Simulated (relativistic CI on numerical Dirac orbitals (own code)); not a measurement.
Level scheme of Md27+

Method of calculation: Dirac-Coulomb-Breit CI, separate exchange-only KLI orbitals for each configuration, a model potential for QED, unscaled Slater integrals (own radial code, finite nucleus).

CI space (outside the closed core [Kr] 4d10 4f14): 5s²5p⁶5d⁶, 5s²5p⁶5d⁵5f, 5s²5p⁵5d⁷, 5s²5p⁶5d⁵6s, 5s²5p⁶5d⁵5g, 5s5p⁶5d⁷, 5s²5p⁵5d⁶5f, 5s²5p⁶5d⁵6p, 5s²5p⁶5d⁴5f6s, 5s²5p⁵5d⁶5g, 5s5p⁶5d⁶5f, 5s²5p⁶5d⁴6s6p, 5s²5p⁶5d⁵7s, 5s5p⁶5d⁶6s, 5p⁶5d⁷6p, 5s²5p⁶5d⁴6s², 5s²5p⁶5d³5f6s², 5s²5p⁶5d³5g6s², 5s²5p⁵5d⁴5f6s², 5p⁶5d⁸, 5p⁵5d⁹, 5p⁵5d⁸5f. Double excitations out of closed p, d and f shells are left out; levels of such configurations are missing from the list, as are those of other unlisted configurations, and high levels can miss mixing partners. These lack a partner that the ground configuration has and come out too high: 5s²5p⁵5d⁶5g.

The lowest level is 5s²5p⁶5d⁶ ³F4, with 40 % of that term; Hund's rules for 5s²5p⁶5d⁶ give ⁵D with J = 4, of which the calculation keeps J, while another term leads.

| No. | Configuration | Term | J | E (cm⁻¹) | % | Lifetime (s) | jj configuration (%) |
| --- | --- | --- | --- | --- | --- | --- | --- |
| 1 | 5s²5p⁶5d⁶ | ³F | 4 | 0 | 40 |  | 5d5/2^2 (97) |
| 2 | 5s²5p⁶5d⁶ | ³P | 2 | 17581 | 38 | 1.58e+02 | 5d5/2^2 (97) |
| 3 | 5s²5p⁶5d⁶ | ³P | 0 | 62117 | 54 | 4.17e-01 | 5d5/2^2 (92) |
| 4 | 5s²5p⁶5d⁶ | ⁵D | 3 | 137254 | 62 | 1.50e-05 | 5d3/2^3 5d5/2^3 (97) |
| 5 | 5s²5p⁶5d⁶ | ⁵D | 4 | 140863 | 44 | 1.62e-05 | 5d3/2^3 5d5/2^3 (96) |
| 6 | 5s²5p⁶5d⁶ | ⁵D | 1 | 149493 | 47 | 1.33e-05 | 5d3/2^3 5d5/2^3 (97) |
| 7 | 5s²5p⁶5d⁶ | ³G | 5 | 159298 | 60 | 7.10e-05 | 5d3/2^3 5d5/2^3 (99) |
| 8 | 5s²5p⁶5d⁶ | ³H | 6 | 160144 | 65 | 1.02e-01 | 5d3/2^3 5d5/2^3 (99) |
| 9 | 5s²5p⁶5d⁶ | ³F | 2 | 175585 | 48 | 2.38e-05 | 5d3/2^3 5d5/2^3 (97) |
| 10 | 5s²5p⁶5d⁶ | ³D | 3 | 178792 | 30 | 3.45e-05 | 5d3/2^3 5d5/2^3 (98) |
| 11 | 5s²5p⁶5d⁶ | ³P | 0 | 197474 | 65 | 4.32e-04 | 5d3/2^3 5d5/2^3 (90) |
| 12 | 5s²5p⁶5d⁶ | ³P | 1 | 208525 | 65 | 3.33e-05 | 5d3/2^3 5d5/2^3 (96) |
| 13 | 5s²5p⁶5d⁶ | ¹G | 4 | 211010 | 43 | 3.84e-04 | 5d3/2^3 5d5/2^3 (96) |
| 14 | 5s²5p⁶5d⁶ | ³D | 2 | 211432 | 32 | 9.52e-05 | 5d3/2^3 5d5/2^3 (92) |
| 15 | 5s²5p⁶5d⁶ | ³F | 3 | 214680 | 56 | 4.58e-05 | 5d3/2^3 5d5/2^3 (99) |
| 16 | 5s²5p⁶5d⁶ | ⁵D | 2 | 291106 | 62 | 6.51e-06 | 5d3/2^2 5d5/2^4 (96) |
| 17 | 5s²5p⁶5d⁶ | ⁵D | 0 | 299198 | 62 | 5.88e-06 | 5d3/2^2 5d5/2^4 (96) |
| 18 | 5s²5p⁶5d⁶ | ³H | 4 | 305614 | 41 | 7.96e-06 | 5d3/2^2 5d5/2^4 (98) |
| 19 | 5s²5p⁶5d⁶ | ⁵D | 3 | 311353 | 30 | 8.66e-06 | 5d3/2^2 5d5/2^4 (95) |
| 20 | 5s²5p⁶5d⁶ | ³H | 5 | 314810 | 60 | 1.42e-05 | 5d3/2^2 5d5/2^4 (99) |
| 21 | 5s²5p⁶5d⁶ | ¹I | 6 | 323510 | 65 | 2.28e-05 | 5d3/2^2 5d5/2^4 (99) |
| 22 | 5s²5p⁶5d⁶ | ³F | 3 | 329183 | 43 | 1.27e-05 | 5d3/2^2 5d5/2^4 (98) |
| 23 | 5s²5p⁶5d⁶ | ³D | 1 | 333675 | 49 | 1.03e-05 | 5d3/2^2 5d5/2^4 (95) |
| 24 | 5s²5p⁶5d⁶ | ¹G | 4 | 340456 | 51 | 1.57e-05 | 5d3/2^2 5d5/2^4 (97) |
| 25 | 5s²5p⁶5d⁶ | ³F | 2 | 343003 | 34 | 1.40e-05 | 5d3/2^2 5d5/2^4 (96) |
| 26 | 5s²5p⁶5d⁶ | ³F | 2 | 372014 | 65 | 8.56e-06 | 5d3/2^2 5d5/2^4 (98) |
| 27 | 5s²5p⁶5d⁶ | ³F | 4 | 379116 | 63 | 1.34e-05 | 5d3/2^2 5d5/2^4 (98) |
| 28 | 5s²5p⁶5d⁶ | ¹D | 2 | 418635 | 77 | 1.43e-05 | 5d3/2^2 5d5/2^4 (96) |
| 29 | 5s²5p⁶5d⁶ | ¹S | 0 | 459789 | 78 | 9.54e-06 | 5d3/2^2 5d5/2^4 (93) |
| 30 | 5s²5p⁶5d⁶ | ³P | 1 | 463109 | 62 | 3.67e-06 | 5d3/2 5d5/2^5 (98) |

Energies count from the lowest computed level; lifetimes are radiative, by E1, M1, E2, M2, E3 decay to levels of this space only. Filled j subshells are mostly left out of the jj labels.

The mean weight of the leading LS term, summed over parents, in these 30 levels is 53 %, and that of the leading jj configuration (from the same eigenvectors) 96 %, so jj coupling describes them better and the LS labels are nominal.

At this charge energies of transitions that change n are usually good to better than 1 %, and those within a shell (Δn = 0) to a few per cent. Terms inside the open d or f shell come out 10 to 20 % too wide with unscaled integrals.

LS names give the leading component of a level, which can be under half, so a name can repeat, a term be missing and a line seem to break the LS rules.

Cost: the run behind this took 17 s on one thread of Intel Xeon Platinum 8488C (Sapphire Rapids). The host was shared with other jobs.
